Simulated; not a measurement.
The uranium ion U0.9+, 91.1 electrons, occupied as [Xe] 4f14 5d10 5f3 6s1.1 6p6 6d1 7s2 (fractional occupations, a model configuration). Calculated with a radial shooting solver on a logarithmic mesh with Libxc functionals: Dirac Kohn-Sham, BLYP, spin-unpolarised, spherical densities, point nucleus; open shells fill j = l - 1/2 first.

X-ray form factor f0, the Fourier transform of the density (f0(0) = 91.1):

sin(theta)/lambda (1/angstrom),f0 (electrons)
0.05,89.570
0.1,85.827
0.15,81.326
0.2,76.850
0.25,72.596
0.3,68.605
0.4,61.492
0.5,55.461
0.6,50.275
0.8,41.841
1,35.439
1.25,29.270
1.5,24.371
2,17.733

The calculation behind this took 0.19 s of wall time on one thread (processor not recorded).
